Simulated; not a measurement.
Program: an electronic-structure code.

The input (input.yaml):

```yaml
crystal:
  periodic: [false, false, false]
  atoms:
    - { symbol: B, position_ang: [-0.503728, -3.216727, 0.133996] }
    - { symbol: Al, position_ang: [-0.381658, -1.222797, 0.276935] }
    - { symbol: C, position_ang: [1.050716, 0.0458, 0.605894] }
    - { symbol: C, position_ang: [0.32076, 1.238394, -0.0764] }
    - { symbol: C, position_ang: [0.938051, 2.194744, -0.782413] }
    - { symbol: Si, position_ang: [-1.513226, 0.743865, -0.01692] }
    - { symbol: H, position_ang: [-0.762723, -3.900848, 1.054819] }
    - { symbol: H, position_ang: [-0.348478, -3.794132, -0.878152] }
    - { symbol: H, position_ang: [1.107524, 0.235471, 1.693904] }
    - { symbol: H, position_ang: [2.08266, -0.095755, 0.253422] }
    - { symbol: H, position_ang: [0.387178, 2.972924, -1.324545] }
    - { symbol: H, position_ang: [2.030943, 2.253719, -0.863302] }
    - { symbol: H, position_ang: [-2.256451, 1.177359, -1.186075] }
    - { symbol: H, position_ang: [-0.353728, -3.116727, 0.133996] }
basis:
  gaussian: { orbitals: STO-3G }
hamiltonian:
  xc: r2scan
  dispersion: d4
md:
  timestep: 0.5
  n_steps: 25
  ensemble: nvt_nose_hoover
  temperature: 300.0
  initial_velocities: maxwell_boltzmann
  seed: 50403
  nose_hoover: { tau: 300.0, chain_length: 1 }
scf:
  lower_state_search: "off"
```

Command:

```bash
$ dft run input.yaml --threads 1 --pin off --max-ram 2048MiB --backend cpu --events-out ev --progress --plain --runs-dir out
```

Question: What happens when this is run, and what is wrong with the input?

Answer: The last atom was typed 0.18 Å from the first. The program accepted the input, but its numbers aren't properties of this system. The calculation hadn't finished when its time ran out.

```
md step     0: t =     0.00 fs  T =   300.0 K  F+E_penalty+E_count = -17969.13400226 eV  E_kin = 0.465336 eV  conserved = -17968.66866627 eV  (36 SCF iters)
md step     1: t =     0.50 fs  T = 595755.7 K  F+E_penalty+E_count = -18163.76532438 eV  E_kin = 924.088534 eV  conserved = -17238.40070792 eV  (32 SCF iters)
[... lines left out ...]
Error: SIGTERM received: run cancelled behind 240 evaluations of the mean field
```

Run time: the r2SCAN-D4/STO-3G dynamics run behind this (14 atoms in its input) was stopped at its time limit after 90 s of wall time on one thread of Arm Neoverse V2, with a peak memory of 0.1 GiB. The host was shared, so the time is rough. The program was a development build.
